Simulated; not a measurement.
Program: an electronic-structure code. Geometries: PBE0-D4/def2-TZVP. ΔE: electronic, gas phase. CCSD(T)/CBS is the MP2 limit (def2-TZVPP, def2-QZVPP) plus CCSD(T) − MP2 in def2-TZVPP, frozen cores. Functionals use def2-TZVPP. HSE06 is defined as in plane-wave codes. One conformer a species, not always the lowest.

`[CH3][Al]([NH2])[OH]` + `O=[CH][AlH][OH]` → `[NH2][Al]([OH])[CH]=O` + `[CH3][AlH][OH]`  (redistribution)

```
         level  ΔE (kJ/mol)  difference from CCSD(T)/CBS
     revPBE-D4         -5.1                         -1.9
       BLYP-D4         -4.6                         -1.4
    r2SCAN0-D4         -5.0                         -1.8
      HSE06-D4         -4.6                         -1.4
       ωB97X-V         -4.4                         -1.2
       ωB97M-V         -4.1                         -0.9
        B2PLYP         -3.9                         -0.7
  MP2/def2-SVP         -5.5                         -2.3
MP2/def2-TZVPP         -3.9                         -0.7
 HF/def2-QZVPP         -3.2                          0.0
   CCSD(T)/CBS         -3.2                            0
```

**Question.** What do rigid-rotor, harmonic-oscillator terms from PBE0-D4/def2-TZVP frequencies (298.15 K, 1 bar) make of the CCSD(T)/CBS value? (Estimate.)

**Answer.** The program gave: ΔZPE = +0.5 kJ/mol, ΔH = -3.0 kJ/mol, ΔS = -9 J/(mol·K), ΔG = -0.4 kJ/mol. Modes under 50 cm⁻¹ make the entropy rough.

Largest T1 diagnostic among the species: 0.015.

Leaving LDA and LC-ωPBE aside and taking each functional with its dispersion term where it has one, the values, not all of them listed here, spread over 1.6 kJ/mol, from r2SCAN-D4 to B2PLYP.

CCSD(T)/CBS has its own doubt, a few kJ/mol and more with outer-core shells, so smaller differences from it don't rank the levels.

Wall times of runs on species here (7 to 10 atoms): revPBE-D4/def2-TZVPP single point (4 runs), 1.6 to 2.9 s each; PBE-D4/def2-TZVPP single point (4 runs), 2 to 3.7 s each; r2SCAN-D4/def2-TZVPP single point (4 runs), 4.1 to 6.5 s each; B97M-V/def2-TZVPP single point (4 runs), 7 to 10 s each; MP2/def2-QZVPP single point (4 runs), 13 to 27 s each; PBE0-D4/def2-TZVP vibrational analysis (4 runs), 73 s to 3 min each. They ran on 2 threads of Arm Neoverse V1 or Intel Xeon Platinum 8259CL (where recorded). Some hosts were shared, so the times are rough. The program was a development build.
